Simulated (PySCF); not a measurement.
The multiplicity was assumed; other spin states weren't computed. The geometry has D3h symmetry (within 0.05 Å) and had no frequency check at the DFT level, so a distortion to lower symmetry isn't ruled out.

B3LYP has the VWN-RPA correlation part, as in Gaussian. 

```xyz
6

Al     1.4793    -0.0008     0.0014
N      0.9681     1.6747     0.0011
Al    -0.7390     1.2815    -0.0005
N     -1.9344     0.0010    -0.0018
Al    -0.7403    -1.2807    -0.0009
N      0.9663    -1.6758     0.0007
```

Charge 0, multiplicity 1.

### Question
Give the Mulliken and meta-Löwdin atomic charges from B3LYP-D3(BJ)/def2-SVP // PBE0-D3(BJ)/def2-SVP (PySCF).

### Answer

| atom | Mulliken (e) | meta-Löwdin (e) |
|---|---|---|
| Al1 | 0.51 | 0.77 |
| N2 | -0.51 | -0.77 |
| Al3 | 0.51 | 0.77 |
| N4 | -0.51 | -0.77 |
| Al5 | 0.51 | 0.77 |
| N6 | -0.51 | -0.77 |
